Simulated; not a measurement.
`BBC` + `C=N[BH][AlH][NH2]` → `CB[BH][AlH][NH2]` + `BN=C`  (redistribution)

Gas-phase electronic energies from the program, PBE0-D4/def2-TZVP geometries. CCSD(T)/CBS is the MP2 limit (def2-TZVPP, def2-QZVPP) plus CCSD(T) − MP2 in def2-TZVPP, frozen cores. Functionals use def2-TZVPP. HSE06 is defined as in plane-wave codes. Each species was taken in one conformer, which may not be the lowest. Close contacts that the SMILES don't draw, and that count in the energies: H···B 1.32 Å in `CB[BH][AlH][NH2]`.

```json
{"level": "PBE-D4", "ΔE (kJ/mol)": "-69.5"}
{"level": "ωB97M-V", "ΔE (kJ/mol)": "-60.5"}
{"level": "HSE06", "ΔE (kJ/mol)": "-62.6"}
{"level": "HF/CBS(def2)", "ΔE (kJ/mol)": "12.3"}
```

(1) What does CCSD(T)/CBS give? (Best estimate.)

Largest T1 diagnostic among the species: 0.017.

Answers

(1) The program gave: -60.1 kJ/mol. The listed levels differ from it by -9.4, -0.4, -2.5, 72.4 kJ/mol.

Leaving LDA and LC-ωPBE aside and taking each functional with its dispersion term where it has one, the values, not all of them listed here, spread over 39.3 kJ/mol, from PBE-D4 to BHLYP-D4. LDA lies −28.9 kJ/mol from PBE without D4. From PBE to PBE0 (25 % exact exchange), in def2-TZVPP and without D4, ΔE moves by +5.0 kJ/mol.

CCSD(T)/CBS has its own doubt, a few kJ/mol and more with outer-core shells, so smaller differences from it don't rank the levels.

Wall times of runs on species here (7 to 13 atoms): PBE-D4/def2-TZVPP single point (4 runs), 1.2 to 2.9 s each; PBE0-D4/def2-TZVPP single point (4 runs), 1.2 to 3.3 s each; MP2/def2-QZVPP single point (4 runs), 7.5 to 25 s each; PBE0-D4/def2-TZVP vibrational analysis (4 runs), 40 s to 2.9 min each. They ran on 2 to 4 threads of Arm Neoverse V1 (where recorded). Some hosts were shared with other jobs. The program was a development build.
